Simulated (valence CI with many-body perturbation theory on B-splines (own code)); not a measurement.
# Rg LXXVIII: electric-dipole lines

Computed by valence CI with perturbative core correlation (CI+MBPT): six valence electrons over a frozen Dirac-Fock core [Ar] 3d10, a basis of 9 s, 9 p, 8 d, 6 f, 3 g, 1 h functions for each j, with the one-electron correlation potential Σ1 (screened to all orders), the two-electron term Σ2, the three-electron term Σ3, Breit, model QED; selected single and double excitations, second order for the rest, scaled by the run's own slope (own B-spline code, finite nucleus).

The last digits are not significant, and no measured levels were compared; by estimate large intervals hold to a few tenths of a per cent, small ones and those within an open d or f shell to about a per cent. Among the levels kept, up to 740 cm⁻¹ of a level comes from second order outside the variational space, and about a tenth of that is noise between levels of different J, which matters for small intervals. The start configuration was taken from a lighter ion of the sequence.

Lines 101 to 150 of 184 in falling wavelength, among levels below 9588.0 × 10³ cm⁻¹, chosen from the strongest by gf and those to the six lowest levels. Wavelengths and rates use the calculated energies. Electric multipoles are in the length gauge with retardation, E1 and E2 with the static RPA response of the core. Weak lines are less certain than strong ones. Lines between different terms over intervals too small for the method are left out, as are lines whose strength nearly cancels. The highest levels of a list are the least certain.

Levels are named by their leading jj configuration (3d3/2^4 stands for four electrons in 3d with j = 3/2), which in mixed levels can hold well under half, so a name can repeat and another be missing.

| λ vac (nm) | Upper | Lower | A (s⁻¹) | log gf | Branch % |
| --- | --- | --- | --- | --- | --- |
| 3.226 | (4s^2 4p1/2^2 4d3/2 4f7/2) J=3 | (4s^2 4p1/2^2 4d3/2 4d5/2) J=3 | 1.71e+11 | -0.73 | 21.4 |
| 3.222 | (4s^2 4p1/2^2 4d3/2 4f7/2) J=5 | (4s^2 4p1/2^2 4d3/2 4d5/2) J=4 | 5.54e+11 | -0.02 | 80.8 |
| 3.209 | (4s^2 4p1/2 4p3/2^2 4d3/2) J=3 | (4s^2 4p1/2^2 4p3/2 4f5/2) J=2 | 5.80e+08 | -3.20 | 0.1 |
| 3.184 | (4s^2 4p1/2^2 4p3/2 4f7/2) J=5 | (4s^2 4p1/2^2 4p3/2 4d5/2) J=4 | 8.70e+11 | 0.16 | 100.0 |
| 3.180 | (4s^2 4p1/2^2 4p3/2 4f7/2) J=3 | (4s^2 4p1/2^2 4p3/2 4d5/2) J=4 | 4.14e+09 | -2.36 | 0.5 |
| 3.170 | (4s^2 4p1/2^2 4d3/2 4f7/2) J=2 | (4s^2 4p1/2^2 4d3/2 4d5/2) J=3 | 1.07e+10 | -2.09 | 1.2 |
| 3.169 | (4s^2 4p1/2 4p3/2^2 4d3/2) J=3 | (4s^2 4p1/2^2 4p3/2 4f5/2) J=3 | 6.00e+08 | -3.20 | 0.1 |
| 3.164 | (4s^2 4p1/2^2 4p3/2 4f7/2) J=4 | (4s^2 4p1/2^2 4p3/2 4d5/2) J=4 | 1.83e+11 | -0.61 | 23.8 |
| 3.141 | (4s^2 4p1/2^2 4p3/2 4f7/2) J=2 | (4s^2 4p1/2^2 4p3/2 4d5/2) J=2 | 2.79e+11 | -0.68 | 36.2 |
| 3.126 | (4s^2 4p1/2 4p3/2^2 4d3/2) J=4 | (4s^2 4p1/2^2 4p3/2 4f5/2) J=3 | 4.85e+08 | -3.19 | 13.2 |
| 3.058 | (4s^2 4p1/2 4p3/2^3) J=2 | (4s^2 4p1/2^2 4p3/2 4d5/2) J=1 | 3.15e+08 | -3.66 | 0.6 |
| 3.004 | (4s^2 4p1/2 4p3/2^3) J=2 | (4s^2 4p1/2^2 4p3/2 4d5/2) J=3 | 4.84e+08 | -3.49 | 1.0 |
| 2.962 | (4s^2 4p1/2 4p3/2^2 4d3/2) J=3 | (4s^2 4p1/2^2 4d3/2 4d5/2) J=3 | 1.72e+08 | -3.80 | 0.0 |
| 2.943 | (4s^2 4p1/2 4p3/2^2 4d3/2) J=4 | (4s^2 4p1/2^2 4d3/2 4d5/2) J=4 | 2.42e+08 | -3.55 | 6.6 |
| 2.885 | (4s^2 4p1/2 4p3/2^3) J=2 | (4s^2 4p1/2^2 4p3/2 4d5/2) J=2 | 4.49e+08 | -3.55 | 0.9 |
| 2.692 | (4s^2 4p1/2^2 4d5/2^2) J=2 | (4s^2 4p1/2^2 4p3/2 4d5/2) J=1 | 1.30e+12 | -0.15 | 30.2 |
| 2.683 | (4s^2 4p1/2^2 4d3/2 4d5/2) J=3 | (4s^2 4p1/2^2 4p3/2 4d3/2) J=3 | 5.02e+11 | -0.42 | 38.0 |
| 2.676 | (4s^2 4p1/2^2 4d5/2^2) J=4 | (4s^2 4p1/2^2 4p3/2 4d5/2) J=3 | 3.53e+12 | 0.53 | 78.6 |
| 2.667 | (4s^2 4p1/2^2 4d3/2 4d5/2) J=4 | (4s^2 4p1/2^2 4p3/2 4d3/2) J=3 | 4.20e+11 | -0.39 | 82.3 |
| 2.654 | (4s^2 4p1/2^2 4p3/2 4d5/2) J=2 | (4s^2 4p1/2^2 4p3/2^2) J=2 | 1.34e+12 | -0.15 | 100.0 |
| 2.651 | (4s^2 4p1/2^2 4d5/2^2) J=2 | (4s^2 4p1/2^2 4p3/2 4d5/2) J=3 | 5.03e+11 | -0.58 | 11.7 |
| 2.640 | (4s^2 4p1/2^2 4d3/2 4d5/2) J=3 | (4s^2 4p1/2^2 4p3/2 4d3/2) J=2 | 7.46e+11 | -0.26 | 56.4 |
| 2.640 | (4s^2 4p1/2^2 4d3/2 4d5/2) J=2 | (4s^2 4p1/2^2 4p3/2 4d3/2) J=3 | 3.33e+10 | -1.76 | 1.9 |
| 2.638 | (4s^2 4p1/2^2 4d3/2 4d5/2) J=2 | (4s^2 4p1/2^2 4p3/2 4d3/2) J=1 | 6.58e+11 | -0.46 | 37.1 |
| 2.608 | (4s^2 4p1/2^2 4d3/2 4d5/2) J=1 | (4s^2 4p1/2^2 4p3/2 4d3/2) J=1 | 9.73e+11 | -0.53 | 44.2 |
| 2.606 | (4s^2 4p1/2^2 4d5/2^2) J=0 | (4s^2 4p1/2^2 4p3/2 4d5/2) J=1 | 4.29e+12 | -0.36 | 100.0 |
| 2.606 | (4s^2 4p1/2^2 4p3/2 4d5/2) J=1 | (4s^2 4p1/2^2 4p3/2^2) J=0 | 2.09e+12 | -0.20 | 90.0 |
| 2.598 | (4s^2 4p1/2^2 4d3/2 4d5/2) J=1 | (4s^2 4p1/2^2 4p3/2 4d3/2) J=0 | 1.03e+12 | -0.50 | 46.8 |
| 2.598 | (4s^2 4p1/2^2 4d3/2 4d5/2) J=2 | (4s^2 4p1/2^2 4p3/2 4d3/2) J=2 | 1.03e+12 | -0.28 | 58.4 |
| 2.569 | (4s^2 4p1/2^2 4d3/2 4d5/2) J=1 | (4s^2 4p1/2^2 4p3/2 4d3/2) J=2 | 1.21e+11 | -1.44 | 5.5 |
| 2.560 | (4s^2 4p1/2^2 4p3/2 4d5/2) J=3 | (4s^2 4p1/2^2 4p3/2^2) J=2 | 3.67e+12 | 0.40 | 100.0 |
| 2.557 | (4s^2 4p1/2^2 4d5/2^2) J=2 | (4s^2 4p1/2^2 4p3/2 4d5/2) J=2 | 2.50e+12 | 0.09 | 58.0 |
| 2.533 | (4s^2 4p1/2^2 4p3/2 4f5/2) J=3 | (4s^2 4p1/2^2 4p3/2 4d3/2) J=3 | 9.41e+10 | -1.20 | 3.9 |
| 2.533 | (4s^2 4p1/2^2 4d5/2^2) J=4 | (4s^2 4p1/2^2 4p3/2 4d5/2) J=4 | 9.62e+11 | -0.08 | 21.4 |
| 2.529 | (4s^2 4p1/2^2 4d3/2 4f5/2) J=2 | (4s^2 4p1/2^2 4d3/2^2) J=2 | 1.03e+12 | -0.31 | 90.5 |
| 2.522 | (4s^2 4p1/2^2 4p3/2 4d5/2) J=1 | (4s^2 4p1/2^2 4p3/2^2) J=2 | 2.32e+11 | -1.18 | 10.0 |
| 2.508 | (4s^2 4p1/2^2 4p3/2 4f5/2) J=2 | (4s^2 4p1/2^2 4p3/2 4d3/2) J=3 | 7.02e+10 | -1.48 | 3.5 |
| 2.507 | (4s^2 4p1/2^2 4p3/2 4f5/2) J=2 | (4s^2 4p1/2^2 4p3/2 4d3/2) J=1 | 1.65e+12 | -0.11 | 83.4 |
| 2.497 | (4s^2 4p1/2^2 4d3/2 4f5/2) J=1 | (4s^2 4p1/2^2 4d3/2^2) J=0 | 1.60e+12 | -0.35 | 81.8 |
| 2.495 | (4s^2 4p1/2^2 4p3/2 4f5/2) J=3 | (4s^2 4p1/2^2 4p3/2 4d3/2) J=2 | 2.32e+12 | 0.18 | 95.1 |
| 2.490 | (4s^2 4p1/2^2 4p3/2 4f5/2) J=1 | (4s^2 4p1/2^2 4p3/2 4d3/2) J=1 | 7.09e+11 | -0.70 | 42.8 |
| 2.482 | (4s^2 4p1/2^2 4p3/2 4f5/2) J=1 | (4s^2 4p1/2^2 4p3/2 4d3/2) J=0 | 8.35e+11 | -0.64 | 50.4 |
| 2.470 | (4s^2 4p1/2^2 4p3/2 4f5/2) J=2 | (4s^2 4p1/2^2 4p3/2 4d3/2) J=2 | 2.18e+11 | -1.00 | 11.0 |
| 2.464 | (4s^2 4p1/2^2 4d3/2 4f5/2) J=3 | (4s^2 4p1/2^2 4d3/2^2) J=2 | 2.72e+12 | 0.24 | 95.0 |
| 2.455 | (4s^2 4p1/2^2 4p3/2 4f5/2) J=1 | (4s^2 4p1/2^2 4p3/2 4d3/2) J=2 | 8.94e+10 | -1.62 | 5.4 |
| 2.451 | (4s^2 4p1/2^2 4p3/2 4f5/2) J=4 | (4s^2 4p1/2^2 4p3/2 4d3/2) J=3 | 3.67e+12 | 0.47 | 100.0 |
| 2.425 | (4s 4p1/2^2 4p3/2^3) J=2 | (4s^2 4p1/2^2 4d3/2^2) J=2 | 3.11e+09 | -2.86 | 0.0 |
| 2.414 | (4s^2 4p1/2^2 4d3/2 4f5/2) J=1 | (4s^2 4p1/2^2 4d3/2^2) J=2 | 2.03e+11 | -1.27 | 10.4 |
| 2.403 | (4s 4p1/2^2 4p3/2^3) J=1 | (4s^2 4p1/2^2 4d3/2^2) J=0 | 8.87e+09 | -2.64 | 0.0 |
| 2.327 | (4s 4p1/2^2 4p3/2^3) J=1 | (4s^2 4p1/2^2 4d3/2^2) J=2 | 1.17e+09 | -3.55 | 0.0 |

Time and hardware: the calculation behind this took 12 min on one thread of Intel Xeon at 2.3 GHz. The host was shared with other jobs.
